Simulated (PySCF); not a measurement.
# Multinuclear NMR of C$_{6}$H$_{9}$FOSi

Numbering as in the mapped SMILES `[CH3:1][SiH:2]([CH3:3])[c:4]1[o:5][cH:6][cH:7][c:8]1[F:9]`; H(Xn) means a hydrogen on atom n.

- σ from GIAO-PBE0/pcSseg-1
- GFN2-xTB structure
- program: PySCF
- one conformer, non-relativistic, equivalent nuclei averaged, no solvent model

(1) Predict the 19F NMR data.

(2) What are the 29Si shifts?

(3) What are the 17O shifts?

## Answers

(1) 
```tsv
atoms	environment	σ (ppm)	δ (ppm)
F9	aryl fluorine	343.9	-164.4
```

Shieldings were converted by a linear fit to measured shifts: 19F (scatter 6.0 ppm rms, 7.0 ppm with the 5 outliers that the fit left out vs CFCl3, solution or neat liquid, with a term for F on sp3 carbon). Occasional misses reach two or three times the rms, and more in compound classes unlike the fitted ones.

On a 300 MHz spectrometer 19F resonates near 282.3 MHz, so 1 ppm is 282.3 Hz.

(2) 
```tsv
atoms	environment	σ (ppm)	δ (ppm)
Si2	silicon bonded to 3 C, H	383.9	-35.6
```

Shieldings were converted by a linear fit to measured shifts: 29Si (scatter 8.9 ppm rms, 25.8 ppm with the 6 outliers that the fit left out vs TMS, solution or neat liquid). Occasional misses reach two or three times the rms, and more in compound classes unlike the fitted ones.

On a 400 MHz spectrometer 29Si resonates near 79.5 MHz, so 1 ppm is 79.5 Hz.

(3) 
```csv
atoms,environment,σ (ppm),δ (ppm)
O5,aromatic ring oxygen,47.3,223.6
```

Shieldings were converted by a linear fit to measured shifts: 17O (scatter 10.7 ppm rms, 12.2 ppm with the 3 outliers that the fit left out vs liquid water, solution or neat liquid). A few per cent of atoms miss by over 2 rms, more outside the fitted compound classes.

On a 400 MHz spectrometer 17O resonates near 54.2 MHz, so 1 ppm is 54.2 Hz.

Timing: the PBE0/pcSseg-1 NMR shielding run behind this (18 atoms in its input) took 99 s of wall time on one thread of Intel Xeon at 2.5 GHz, with a peak memory of 0.98 GiB. The host was shared with other jobs.
